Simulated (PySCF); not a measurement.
Molecule: SMILES B[PH2+][BH2-]C#C, C2H7B2P.

Geometry:
```
atom   x (Å)   y (Å)   z (Å)
  B1  -1.871   1.037   0.259
  P2  -0.823  -0.458  -0.265
  B3   0.855  -0.533   0.823
  C4   1.645   0.739   0.399
  C5   2.227   1.747   0.038
  H6  -2.666   0.891   1.150
  H7  -1.648   2.108  -0.235
  H8  -1.621  -1.620  -0.147
  H9  -0.582  -0.380  -1.656
 H10   1.324  -1.602   0.465
 H11   0.442  -0.550   1.971
 H12   2.762   2.628  -0.266
```

Spin–spin couplings on one PBE0-D3(BJ)/def2-SVP geometry, PySCF 2.14, gas phase, non-relativistic, equivalent pairs averaged (spin–dipole term only in couplings to heteroatoms); isotopes 31P, 1H, 13C, 11B; functional B3LYP.

Task: How do the couplings (Hz) change with the basis set? Times are CPU seconds on shared hosts with different chips, so compare them loosely. Far from the basis limit: 6-31G*, pcJ-0, def2-TZVP, cc-pVTZ.

Result: 
| basis set | functions | 1J(P2,H8) | 1J(C5,H12) | 1J(B1,H6) | 1J(C4,C5) | 1J(B3,H10) | 1J(B3,C4) | 1J(B1,P2) | core-s |
| --- | --- | --- | --- | --- | --- | --- | --- | --- | --- |
| 6-31G* | 88 | 342.5 | 229.0 | 166.6 | 148.2 | 138.8 | 109.3 | 66.4 | 10 |
| pcJ-0 | 90 | 363.3 | 245.9 | 142.1 | 137.0 | 118.3 | 79.0 | 40.8 | 17 |
| def2-TZVP | 203 | 306.2 | 243.7 | 150.7 | 156.0 | 118.9 | 92.6 | 75.0 | 52 |
| cc-pVTZ | 252 | 282.9 | 244.3 | 155.4 | 242.6 | 121.4 | 77.1 | 72.4 | 70 |

The Fermi-contact term samples the wavefunction at the nucleus, which is why sets with added tight s functions (names with J) are made for couplings.

Hardware for the timed runs behind this: one thread of Arm Neoverse N1 or Arm Neoverse V1. The machines were shared with other jobs.
